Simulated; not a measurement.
## Molecular dynamics of CSO4

input.yaml

```yaml
accuracy: low
crystal:
  lattice:
    - [7.488872, 0.0, 0.0]
    - [0.0, 7.488872, 0.0]
    - [0.0, 0.0, 7.488872]
  atoms:
    - { symbol: S, position: [0.5010859, 0.72334765, 0.06801516] }
    - { symbol: O, position: [0.36038854, 0.67144778, -0.05541127] }
    - { symbol: O, position: [0.54377744, 0.91435221, 0.0791178] }
    - { symbol: S, position: [0.29209795, 0.59339601, 0.54351067] }
    - { symbol: O, position: [0.27741625, 0.7038571, 0.38390201] }
    - { symbol: O, position: [0.13088125, 0.50614131, 0.6077847] }
    - { symbol: S, position: [0.60751966, 0.1371244, 0.39631058] }
    - { symbol: O, position: [0.4873284, 0.28335379, 0.34896921] }
    - { symbol: O, position: [0.53733611, 0.00142622, 0.51668832] }
    - { symbol: C, position: [0.86837398, 0.19811899, -0.09847827] }
    - { symbol: O, position: [0.89657439, 0.20741697, 0.05541909] }
    - { symbol: O, position: [0.8406235, 0.18954185, -0.25228432] }
    - { symbol: C, position: [0.76485144, 0.62428319, 0.61815245] }
    - { symbol: O, position: [0.7520224, 0.60679392, 0.46296854] }
    - { symbol: O, position: [0.77551229, 0.64166944, 0.7737814] }
    - { symbol: C, position: [0.3380143, 0.16576809, 0.82385816] }
    - { symbol: O, position: [0.45182502, 0.272326, 0.83619354] }
    - { symbol: O, position: [0.22307389, 0.06059966, 0.81144731] }
basis:
  ecutwfc: 420.0
kpoints:
  mp_grid: { grid: [1, 1, 1] }
hamiltonian:
  xc: pbe
  dispersion: d3bj
scf:
  occupations: { method: fermi_dirac, width: 0.05 }
  lower_state_search: "off"
md:
  timestep: 1
  n_steps: 300
  ensemble: nvt_langevin
  temperature: 700.0
  initial_velocities: maxwell_boltzmann
  seed: 938619
  friction: 0.02
```

Command:

```bash
$ dft run input.yaml --threads 1 --pin off --max-ram 3072MiB --backend cpu --events-out ev --progress --plain --runs-dir out
```

It starts from a partly relaxed structure (largest force component 0.47 eV/Å).

Output, in part (step lines):

```
md step     0: t =     0.00 fs  T =   661.1 K  F+E_penalty+E_count = -10260.84611217 eV  E_kin = 1.538194 eV  (10 SCF iters)
md step     1: t =     1.00 fs  T =   551.3 K  F+E_penalty+E_count = -10260.79996687 eV  E_kin = 1.282659 eV  (10 SCF iters)
md step     2: t =     2.00 fs  T =   488.5 K  F+E_penalty+E_count = -10260.69932488 eV  E_kin = 1.136557 eV  (10 SCF iters)
md step     3: t =     3.00 fs  T =   442.0 K  F+E_penalty+E_count = -10260.58111973 eV  E_kin = 1.028329 eV  (10 SCF iters)
md step     4: t =     4.00 fs  T =   457.5 K  F+E_penalty+E_count = -10260.48101468 eV  E_kin = 1.064502 eV  (10 SCF iters)
md step     5: t =     5.00 fs  T =   479.1 K  F+E_penalty+E_count = -10260.41090685 eV  E_kin = 1.114784 eV  (8 SCF iters)
md step     6: t =     6.00 fs  T =   481.7 K  F+E_penalty+E_count = -10260.37352212 eV  E_kin = 1.120878 eV  (8 SCF iters)
md step     7: t =     7.00 fs  T =   467.2 K  F+E_penalty+E_count = -10260.37363742 eV  E_kin = 1.086912 eV  (7 SCF iters)
[... lines left out ...]
md step   299: t =   299.00 fs  T =   502.1 K  F+E_penalty+E_count = -10259.22879050 eV  E_kin = 1.168235 eV  (8 SCF iters)
md step   300: t =   300.00 fs  T =   504.0 K  F+E_penalty+E_count = -10259.27710857 eV  E_kin = 1.172604 eV  (9 SCF iters)
```

The steps, from the saved trajectory:

```
time (fs)  T (K)  potential energy less start (eV)
      0.0    661                             0.000
     10.0    537                             0.357
     20.0    666                             0.603
     30.0    654                             0.702
     40.0    691                             0.834
     50.0    660                             0.880
     60.0    594                             0.716
     70.0    573                             0.841
     80.0    479                             1.046
     90.0    532                             1.012
    100.0    648                             0.893
    110.0    456                             1.329
    120.0    601                             0.862
    130.0    698                             0.990
    140.0    585                             1.062
    150.0    681                             0.990
    160.0    754                             1.105
    170.0    601                             1.182
    180.0    629                             1.023
    190.0    731                             1.234
    200.0    539                             1.567
    210.0    578                             1.540
    220.0    849                             1.497
    230.0    828                             1.211
    240.0    890                             1.083
    250.0    798                             1.093
    260.0    820                             1.394
    270.0    635                             1.429
    280.0    570                             1.372
    290.0    532                             1.370
    300.0    504                             1.569
```

The run went to its last step. A run of 0.3 ps of so small a system gives no equilibrium averages. Limits of this set-up: coarse k mesh, low accuracy level.

Mean squared displacements from the first frame to the last, about the centre of mass: S 0.19 Å², O 0.80 Å², C 0.64 Å².

Last frame:

```xyz
18
Lattice="7.4889 0.0000 0.0000 0.0000 7.4889 0.0000 0.0000 0.0000 7.4889" Properties=species:S:1:pos:R:3
S 3.824 4.982 0.685
O 3.189 4.523 -0.589
O 4.026 6.414 0.617
S 2.062 4.888 3.994
O 1.984 4.633 2.542
O 0.828 4.595 4.720
S 4.561 1.400 3.195
O 3.394 2.120 2.683
O 4.642 0.901 4.601
C 6.077 2.597 -0.439
O 5.688 2.241 0.576
O 6.512 2.912 -1.442
C 5.715 4.481 4.073
O 5.953 4.220 2.931
O 5.223 4.718 5.054
C 2.180 1.118 6.630
O 3.106 1.751 6.592
O 1.291 0.360 6.671
```

Run time: 11 min on 1 thread of Arm Neoverse V2, on a shared host, peak memory 0.43 GiB.
